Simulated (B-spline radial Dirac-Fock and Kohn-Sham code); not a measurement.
# Characteristic X-ray lines: Md⁶⁴⁺

System: the Md⁶⁴⁺ ion, configuration 1s2 2s2 2p6 3s2 3p6 3d10 4s2 4p6 4d1.

Level of theory: ΔSCF Dirac-Fock with Breit, self-energy and vacuum polarisation, finite nucleus, configuration average; an atomic code on a B-spline grid. A line energy is the difference of two single-hole energies; the list is a selection of electric-dipole transitions between resolved j subshells. The model has no electron correlation.

```csv
line,energy (eV),wavelength (Å)
Kβ2',144871.3,0.085582
Kβ2'',144363.4,0.085883
Kβ1,140183.4,0.088444
Kβ3,138682.3,0.089402
Kα1,124191.0,0.099833
Kα2,118096.6,0.10499
Lγ3,27724.9,0.44719
Lγ2,27217.1,0.45554
Lγ5,26064.8,0.47568
Lβ3,23037.1,0.53819
Lβ1,22712.6,0.54588
Lβ4,21535.9,0.57571
```

Values without a named source are computed, but for edge energies of neutral atoms, which are taken from tables.
